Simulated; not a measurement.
H7Si3, charge +1, singlet, geometry from GFN2-xTB (a state made from the parent by changing its charge); HF/STO-3G.

Input for the program:
Input:
```yaml
crystal:
  periodic: [false, false, false]
  atoms:
    - {symbol: Si, position_ang: [1.99021143, 0.48810223, -0.27569413]}
    - {symbol: Si, position_ang: [0.02973324, -0.83196335, -0.18771791]}
    - {symbol: Si, position_ang: [-1.95702212, 0.31208490, 0.45284327]}
    - {symbol: H, position_ang: [3.42755488, 0.24164392, -0.08415758]}
    - {symbol: H, position_ang: [2.00307832, 1.91755025, -0.60949375]}
    - {symbol: H, position_ang: [0.09035199, -1.37894484, -1.55796462]}
    - {symbol: H, position_ang: [0.50634798, -1.92392707, 0.68489403]}
    - {symbol: H, position_ang: [-3.04730110, -0.65603819, 0.44410341]}
    - {symbol: H, position_ang: [-2.15722693, 1.38834973, -0.51630882]}
    - {symbol: H, position_ang: [-1.70372071, 0.85623309, 1.78689012]}
basis:
  gaussian:
    orbitals: STO-3G
hamiltonian:
  xc: hf
total_charge: 1
accuracy: high
```

It wrote (shortened):

```
Functional definition: HF
654 factors; integrals over basis functions are off by at most 7.8e-9 eV
mean field evaluation 1: about -23419.8046 eV, gradient 1.3e1 eV
mean field evaluation 2: about -23419.7980 eV, gradient 1.3e1 eV
mean field evaluation 4: about -23420.6850 eV, gradient 6.2e-1 eV
mean field evaluation 8: about -23420.6874 eV, gradient 6.0e-7 eV
mean field -23420.68736821 eV, -860.6943856696 hartree, gradient 2.9e-8 eV, S^2 0.000000; 0 other end points of the search recorded, 0 dependent functions left out
reference -23420.68736821 eV, -860.6943856696 hartree; 24, 24 occupied and 10, 10 virtual orbitals, 654 factors
Total energy: -23420.68736821 eV, -860.6943856696 hartree
```
